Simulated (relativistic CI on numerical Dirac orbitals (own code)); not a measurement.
# Og⁵³⁺: q coefficients and field-shift factors

Method of calculation: Dirac-Coulomb-Breit CI, orbitals from a KLI potential per configuration, derivatives by finite differences, unscaled Slater integrals, QED left out (own radial code, finite nucleus).

Configurations in the expansion (outside the closed core [Kr] 4d10 4f14): 5s2 5p3, 5s2 5p2 5d, 5s 5p4, 5s2 5p 5d2, 5p5, 5s2 5p2 5f, 5s 5p3 5d, 5s2 5p 5f2. Levels of other configurations are missing.

With x = (α/α₀)² − 1 an excitation energy changes as ω = ω₀ + qx; K = 2q/ω₀ is the relative enhancement. Terms are leading LS components, so labels can repeat. The field-shift factor is F = δν/δ⟨r²⟩ for the transition from the lowest level.

Lowest level 5s2 5p3 2P°_3/2.

```csv
Level,ω₀ (cm⁻¹),q (cm⁻¹),F (GHz/fm²)
5s2 5p2 5d 2D_3/2,1547053,104800,624
5s2 5p2 5d 2D_5/2,2101336,617100,875
5s2 5p3 4S°_3/2,3078696,6.044e+06,-18700
5s2 5p3 2D°_5/2,3115315,6.014e+06,-18600
5s2 5p3 2P°_1/2,3172817,6.03e+06,-18600
5s2 5p2 5f 2F°_5/2,3960783,632000,1210
5s2 5p2 5f 2F°_7/2,4123097,750600,1400
5s 5p4 4P_5/2,4124475,6.138e+06,-65700
5s 5p4 2S_1/2,4251413,6.125e+06,-64800
5s 5p4 2P_3/2,4258774,6.086e+06,-63400
5s2 5p2 5d 4F_5/2,4622451,6.148e+06,-18100
5s2 5p2 5d 4D_1/2,4629367,6.159e+06,-18200
5s2 5p2 5d 4F_3/2,4630448,6.154e+06,-18500
```

At this charge energies of transitions that change n are usually good to better than 1 %, and those within a shell (Δn = 0) to a few per cent.

(1) Which transition from the lowest level has the largest |K|?

Results:

(1) 5s2 5p3 4S°_3/2 at 3078696 cm⁻¹, K = 3.93.
